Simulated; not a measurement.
Consider the ligand exchange at the Si–C bond: `C=N[SiH](C)Cl` + NH₃ → `C=N[SiH](N)Cl` + CH₄.

Gas-phase electronic energies from the program, PBE0-D4/def2-TZVP geometries. CBS: MP2 limit from def2 TZ/QZ plus the TZ coupled-cluster correction, frozen cores. This one scheme is used for every species. DFT in def2-TZVPP. B3LYP here is the variant with VWN-RPA as its local correlation; programs differ in this. Each species was taken in one conformer, which may not be the lowest.

```json
{"level": "r2SCAN-D4", "ΔE (kcal/mol)": "-13.8", "difference from CCSD(T)/CBS": "-0.3"}
{"level": "PBE0-D4", "ΔE (kcal/mol)": "-12.8", "difference from CCSD(T)/CBS": "0.7"}
{"level": "B3LYP-D4", "ΔE (kcal/mol)": "-14.2", "difference from CCSD(T)/CBS": "-0.7"}
{"level": "ωB97M-V", "ΔE (kcal/mol)": "-13.7", "difference from CCSD(T)/CBS": "-0.2"}
{"level": "B2PLYP", "ΔE (kcal/mol)": "-14.4", "difference from CCSD(T)/CBS": "-0.9"}
{"level": "PBE", "ΔE (kcal/mol)": "-12.4", "difference from CCSD(T)/CBS": "1.1"}
{"level": "r2SCAN", "ΔE (kcal/mol)": "-13.8", "difference from CCSD(T)/CBS": "-0.3"}
{"level": "PBE0", "ΔE (kcal/mol)": "-12.9", "difference from CCSD(T)/CBS": "0.6"}
{"level": "B3LYP", "ΔE (kcal/mol)": "-14.3", "difference from CCSD(T)/CBS": "-0.8"}
{"level": "HF/def2-TZVPP", "ΔE (kcal/mol)": "-16.0", "difference from CCSD(T)/CBS": "-2.5"}
{"level": "SCS-MP2/def2-TZVPP", "ΔE (kcal/mol)": "-14.3", "difference from CCSD(T)/CBS": "-0.8"}
{"level": "CCSD(T)/def2-TZVPP", "ΔE (kcal/mol)": "-13.5", "difference from CCSD(T)/CBS": "0.0"}
{"level": "HF/def2-QZVPP", "ΔE (kcal/mol)": "-16.1", "difference from CCSD(T)/CBS": "-2.6"}
{"level": "MP2/def2-QZVPP", "ΔE (kcal/mol)": "-14.0", "difference from CCSD(T)/CBS": "-0.5"}
{"level": "SCS-MP2/def2-QZVPP", "ΔE (kcal/mol)": "-14.3", "difference from CCSD(T)/CBS": "-0.8"}
{"level": "CCSD/CBS(def2)", "ΔE (kcal/mol)": "-13.8", "difference from CCSD(T)/CBS": "-0.3"}
{"level": "CCSD(T)/CBS", "ΔE (kcal/mol)": "-13.5", "difference from CCSD(T)/CBS": "0"}
```

Largest T1 diagnostic among the species: 0.011.

In def2-TZVPP, CCSD(T) changes the Hartree–Fock value by +2.5 kcal/mol (the triples alone add +0.3 kcal/mol) and MP2 changes it by +2.1 kcal/mol.

CCSD(T)/CBS has its own doubt, a few kJ/mol and more with outer-core shells, so smaller differences from it don't rank the levels.

Wall-clock times of runs on species here (4 to 11 atoms): B97M-V/def2-TZVPP single point (3 runs), 1 to 8 s each on 2 to 4 threads; B3LYP-D4/def2-TZVPP single point (4 runs), 0.4 to 4.5 s each on 2 to 4 threads; wB97M-V/def2-TZVPP single point (4 runs), 0.9 to 11 s each on 2 to 4 threads; CCSD(T)/def2-QZVPP single point (2 runs), 4.8 to 10 s each on 2 threads; PBE0-D4/def2-TZVP relaxation (4 runs), 0.85 to 68 s each on 2 to 4 threads; CCSD(T)/def2-TZVPP single point (4 runs), 0.55 s to 2.4 min each on 2 to 4 threads. They ran on AMD EPYC 7R13 or Arm Neoverse V2 (where recorded). Some hosts were shared, and the program was a development build.
